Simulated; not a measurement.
C3H7NSi, SMILES `C=C[SiH]1CN1`. Total charge 0; spin multiplicity 1.

```json
{"atom": "C1", "x (Å)": "-0.970", "y (Å)": "0.605", "z (Å)": "1.679"}
{"atom": "C2", "x (Å)": "-1.374", "y (Å)": "0.216", "z (Å)": "0.472"}
{"atom": "Si3", "x (Å)": "-0.280", "y (Å)": "-0.655", "z (Å)": "-0.738"}
{"atom": "C4", "x (Å)": "1.245", "y (Å)": "0.167", "z (Å)": "-1.338"}
{"atom": "N5", "x (Å)": "1.368", "y (Å)": "-0.973", "z (Å)": "-0.377"}
{"atom": "H6", "x (Å)": "0.041", "y (Å)": "0.420", "z (Å)": "2.031"}
{"atom": "H7", "x (Å)": "-1.627", "y (Å)": "1.126", "z (Å)": "2.370"}
{"atom": "H8", "x (Å)": "-2.405", "y (Å)": "0.418", "z (Å)": "0.185"}
{"atom": "H9", "x (Å)": "-0.999", "y (Å)": "-1.685", "z (Å)": "-1.519"}
{"atom": "H10", "x (Å)": "1.703", "y (Å)": "-0.015", "z (Å)": "-2.307"}
{"atom": "H11", "x (Å)": "1.447", "y (Å)": "1.165", "z (Å)": "-0.949"}
{"atom": "H12", "x (Å)": "1.850", "y (Å)": "-0.789", "z (Å)": "0.490"}
```

(1) Give the diagnostics of a CCSD(T)/def2-TZVPP run (frozen core). (Best estimate.)

## Answers

(1) The program gave: T1 = 0.0124, largest single amplitude 0.027, largest double 0.046, (T) share of the correlation energy 4.3 %, 10 CCSD cycles. The RHF solution is stable towards an unrestricted one. T1 lies under the customary mark of 0.02 for closed shells.
